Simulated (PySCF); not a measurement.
**C₈H₁₆: full NMR table**

```yaml
Formula: C8H16
SMILES: C[C@@H]1CCC[C@H](C)C1
Point_group_of_the_computed_structure: Cs
Degrees_of_unsaturation: 1
Carbon_signals: 5
Proton_signals: 8
```

Molfile (atoms numbered from 1):
```
C8H16
     RDKit          3D

 24 24  0  0  0  0  0  0  0  0999 V2000
   -2.4806   -1.0683   -0.3260 C   0  0  0  0  0  0  0  0  0  0  0  0
   -1.2461   -0.4184    0.2924 C   0  0  2  0  0  0  0  0  0  0  0  0
   -1.2952    1.1023    0.1429 C   0  0  0  0  0  0  0  0  0  0  0  0
   -0.0554    1.7479    0.7532 C   0  0  0  0  0  0  0  0  0  0  0  0
    1.2083    1.2002    0.0978 C   0  0  0  0  0  0  0  0  0  0  0  0
    1.2833   -0.3195    0.2469 C   0  0  2  0  0  0  0  0  0  0  0  0
    2.5421   -0.8711   -0.4167 C   0  0  0  0  0  0  0  0  0  0  0  0
    0.0303   -0.9577   -0.3541 C   0  0  0  0  0  0  0  0  0  0  0  0
   -3.3873   -0.6958    0.1456 H   0  0  0  0  0  0  0  0  0  0  0  0
   -2.5324   -0.8469   -1.3902 H   0  0  0  0  0  0  0  0  0  0  0  0
   -2.4478   -2.1486   -0.2023 H   0  0  0  0  0  0  0  0  0  0  0  0
   -1.2230   -0.6603    1.3614 H   0  0  0  0  0  0  0  0  0  0  0  0
   -2.1940    1.4914    0.6265 H   0  0  0  0  0  0  0  0  0  0  0  0
   -1.3504    1.3567   -0.9185 H   0  0  0  0  0  0  0  0  0  0  0  0
   -0.1004    2.8320    0.6269 H   0  0  0  0  0  0  0  0  0  0  0  0
   -0.0272    1.5383    1.8255 H   0  0  0  0  0  0  0  0  0  0  0  0
    1.2057    1.4571   -0.9643 H   0  0  0  0  0  0  0  0  0  0  0  0
    2.0902    1.6598    0.5497 H   0  0  0  0  0  0  0  0  0  0  0  0
    1.3187   -0.5599    1.3160 H   0  0  0  0  0  0  0  0  0  0  0  0
    3.4332   -0.4278    0.0225 H   0  0  0  0  0  0  0  0  0  0  0  0
    2.5991   -1.9503   -0.2930 H   0  0  0  0  0  0  0  0  0  0  0  0
    2.5382   -0.6482   -1.4818 H   0  0  0  0  0  0  0  0  0  0  0  0
    0.0751   -2.0419   -0.2258 H   0  0  0  0  0  0  0  0  0  0  0  0
    0.0037   -0.7511   -1.4270 H   0  0  0  0  0  0  0  0  0  0  0  0
  1  2  1  0
  2  3  1  0
  3  4  1  0
  4  5  1  0
  5  6  1  0
  6  7  1  0
  6  8  1  0
  8  2  1  0
  1  9  1  0
  1 10  1  0
  1 11  1  0
  2 12  1  1
  3 13  1  0
  3 14  1  0
  4 15  1  0
  4 16  1  0
  5 17  1  0
  5 18  1  0
  6 19  1  1
  7 20  1  0
  7 21  1  0
  7 22  1  0
  8 23  1  0
  8 24  1  0
M  END
```

[PySCF: NMR shieldings at PBE0/pcSseg-1/GIAO; coordinates at the GFN2-xTB level; a single conformation; in vacuum; relativity neglected; one averaged value for each set of equivalent atoms]

Referencing at the same level of theory: $^{1}$H (σ = 31.72 ppm), $^{13}$C (σ = 186.93 ppm) vs TMS.

| carbon | δC, type | δH (multiplicity) | HMBC from (2–3 bonds) | span of the C tensor (ppm) |
| --- | --- | --- | --- | --- |
| C1/C7 | 25.5, CH3 | 0.96 (d) | H13/H18, H23, H12/H19, H14/H17, H24 | 45 |
| C2/C6 | 36.8, CH | 1.21 (m) | H15, H13/H18, H23, H16, H12/H19, H9/H10/H11/H20/H21/H22, H14/H17, H24 | 12 |
| C3/C5 | 38.6, CH2 | H13 1.66 (m); H14 0.71 (m) | H15, H13/H18, H23, H16, H12/H19, H9/H10/H11/H20/H21/H22, H14/H17, H24 | 21 |
| C4 | 30.6, CH2 | H15 1.82 (m); H16 1.30 (m) | H13/H18, H12/H19, H14/H17 | 5 |
| C8 | 47.4, CH2 | H23 1.63 (m); H24 0.44 (m) | H13/H18, H12/H19, H9/H10/H11/H20/H21/H22, H14/H17 | 38 |

Carbon types of the structure: 2 × CH, 4 × CH2, 2 × CH3, which accounts for all hydrogens. δC 36.8: sp3 CH in a ring; saturated and bonded to C and H only. δC 25.5: methyl carbon; saturated and bonded to C and H only. δH 1.82, 1.66, 1.63, 1.30, 0.71, 0.44: hydrogen on an sp3 CH2 in a ring; far from electronegative atoms and π systems. δH 1.21: hydrogen on an sp3 CH in a ring; far from electronegative atoms and π systems. δH 0.96: hydrogen on a methyl carbon; far from electronegative atoms and π systems.

Shifts are as computed. Against solution values, carbons near 30 ppm lie about +3 ppm off and those near 130 ppm about +5 ppm. Of 1211 compounds with measured shifts, 218 miss one by over three times the rms of a fit or turn the order of signals round; such compounds aren't used in these exercises. No couplings were computed; multiplicities are counted from neighbouring protons, with m where these are inequivalent, close in shift, in a saturated or five-membered ring or joined by F or P, and br s for small geminal =CH2 splittings.

Cost: the PBE0/pcSseg-1 NMR shielding run behind this (24 atoms in its input) needed 31 s of wall time on one thread (processor not recorded).
